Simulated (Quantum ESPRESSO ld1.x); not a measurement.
Question: The mean radii <r> (bohr) of the occupied orbitals of an atom or ion are listed with their occupations. All-electron calculation, Dirac Kohn-Sham, BLYP, spin-unpolarised, spherical densities, point nucleus. Program: ld1.x of Quantum ESPRESSO 7.5.

orbital      occ.      <r>
1s1/2           2  0.01548
2s1/2           2  0.06236
2p1/2    0.333333  0.05066
2p3/2    0.666667  0.05914

Name the element and its charge. Open shells, if any, are shared by 2j + 1.

Answer: Z = 84, polonium, charge +79: Po79+ in [He] 2s2 2p1. The 1s radius gives Z: for a bare nucleus <r> = (2 gamma + 1)/(2Z) with gamma = sqrt(1 - (Z/c)^2), 0.01536 bohr for Z = 84, and screening makes it slightly larger (0.01548 here). The occupations add up to 5, and the charge is Z minus that.

Run time: the calculation behind this needed 0.68 s of wall time on one thread (processor not recorded).
